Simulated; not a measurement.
Reactions of C$_{3}$H$_{6}$OSe, SMILES `COC=C[SeH]`.

Isolated molecules relaxed with PBE0-D4/def2-TZVP; ΔE leaves out vibrations. CBS: MP2 limit from def2 TZ/QZ plus the TZ coupled-cluster correction, frozen cores. This one scheme is used for every species, atoms too. Double bonds are as drawn, so ΔE can hold a change between cis and trans. DFT in def2-TZVPP. B3LYP here is the variant with VWN-RPA as its local correlation; programs differ in this. Open shells (•) are unrestricted, without spin–orbit coupling. Spin–orbit coupling would lower the free atoms: a little for C, O; clearly for Se. def2 core potentials past Kr. For In, Se outer-core shells are correlated without core-valence functions, so the limit isn't a true one: a few kJ/mol of doubt a bond, and 10 to 20 or more in all where bonds break to atoms. Scalar relativity is left out up to krypton. Each species was taken in one conformer, which may not be the lowest.

```json
{"reaction": "`CO/C=C\\[SeH]` + `[NH]1[AlH][SiH2]1` → `[SeH][SiH]1[NH][AlH]1` + `C=COC`", "B3LYP-D4 (kcal/mol)": "-29.5", "MP2/CBS(def2) (kcal/mol)": "-31.8", "B2PLYP (kcal/mol)": "-29.7", "ωB97X-V (kcal/mol)": "-29.5", "CCSD(T)/CBS(def2) (kcal/mol)": "-30.9"}
{"reaction": "`CO/C=C\\[SeH]` → `OC1([SeH])CC1`", "B3LYP-D4 (kcal/mol)": "0.9", "MP2/CBS(def2) (kcal/mol)": "-6.5", "B2PLYP (kcal/mol)": "-0.4", "ωB97X-V (kcal/mol)": "-5.2", "CCSD(T)/CBS(def2) (kcal/mol)": "-3.2"}
{"reaction": "`CO/C=C\\[SeH]` + HCl → `CO/C=C/Cl` + H₂Se", "B3LYP-D4 (kcal/mol)": "6.6", "MP2/CBS(def2) (kcal/mol)": "8.4", "B2PLYP (kcal/mol)": "6.5", "ωB97X-V (kcal/mol)": "5.8", "CCSD(T)/CBS(def2) (kcal/mol)": "7.2"}
{"reaction": "`CO/C=C\\[SeH]` + H₂O → `CO/C=C/O` + H₂Se", "B3LYP-D4 (kcal/mol)": "9.9", "MP2/CBS(def2) (kcal/mol)": "14.6", "B2PLYP (kcal/mol)": "10.2", "ωB97X-V (kcal/mol)": "8.7", "CCSD(T)/CBS(def2) (kcal/mol)": "11.9"}
{"reaction": "`CO/C=C\\[SeH]` → 3 C• + 6 H• + O• + Se•", "B3LYP-D4 (kcal/mol)": "992.8", "MP2/CBS(def2) (kcal/mol)": "1009.7", "B2PLYP (kcal/mol)": "981.6", "ωB97X-V (kcal/mol)": "992.6", "CCSD(T)/CBS(def2) (kcal/mol)": "992.1"}
{"reaction": "`CO/C=C\\[SeH]` + `O[SiH3]` → `O[SiH2]/C=C/[SeH]` + CH₃OH", "B3LYP-D4 (kcal/mol)": "-13.4", "MP2/CBS(def2) (kcal/mol)": "-16.7", "B2PLYP (kcal/mol)": "-13.8", "ωB97X-V (kcal/mol)": "-12.9", "CCSD(T)/CBS(def2) (kcal/mol)": "-15.6"}
{"reaction": "`CO/C=C\\[SeH]` → `C=C([SeH])CO`", "B3LYP-D4 (kcal/mol)": "-4.7", "MP2/CBS(def2) (kcal/mol)": "-9.0", "B2PLYP (kcal/mol)": "-5.4", "ωB97X-V (kcal/mol)": "-5.8", "CCSD(T)/CBS(def2) (kcal/mol)": "-8.0"}
{"reaction": "`CO/C=C\\[SeH]` + H₂Se → `[SeH][SeH]` + `C=COC`", "B3LYP-D4 (kcal/mol)": "-12.7", "MP2/CBS(def2) (kcal/mol)": "-11.1", "B2PLYP (kcal/mol)": "-12.1", "ωB97X-V (kcal/mol)": "-11.8", "CCSD(T)/CBS(def2) (kcal/mol)": "-11.6"}
{"reaction": "`CO/C=C\\[SeH]` → `C[Se]C(C)=O`", "B3LYP-D4 (kcal/mol)": "-29.3", "MP2/CBS(def2) (kcal/mol)": "-31.1", "B2PLYP (kcal/mol)": "-29.7", "ωB97X-V (kcal/mol)": "-29.3", "CCSD(T)/CBS(def2) (kcal/mol)": "-29.1"}
{"reaction": "`CO/C=C\\[SeH]` + `[F][InH2]` → `[F][InH][SeH]` + `C=COC`", "B3LYP-D4 (kcal/mol)": "-37.8", "MP2/CBS(def2) (kcal/mol)": "-40.6", "B2PLYP (kcal/mol)": "-38.9", "ωB97X-V (kcal/mol)": "-37.8", "CCSD(T)/CBS(def2) (kcal/mol)": "-39.9"}
```

Largest T1 diagnostic: 0.016, for `[F][InH2]`.

Wall times of runs on species here (2 to 11 atoms): PBE0-D4/def2-TZVPP single point (18 runs), 0.2 to 7 s each on 2 to 4 threads; B3LYP-D4/def2-TZVPP single point (18 runs), 0.25 to 11 s each on 2 to 4 threads; wB97X-V/def2-TZVPP single point (18 runs), 0.5 to 18 s each on 2 to 4 threads; PBE0-D4/def2-TZVP relaxation (18 runs), 0.65 to 65 s each on 2 to 4 threads; PBE0-D4/def2-TZVP vibrational analysis (12 runs), 0.8 s to 3.4 min each on 2 to 4 threads; CCSD(T)/def2-TZVPP single point (18 runs), 0.25 s to 8.7 min each on 2 to 4 threads, plus one NVIDIA H100 GPU for one of the runs. They ran on various AMD EPYC, Arm Neoverse and Intel Xeon processors (where recorded). Some hosts and some GPUs were shared, so the times are rough. The program was a development build.
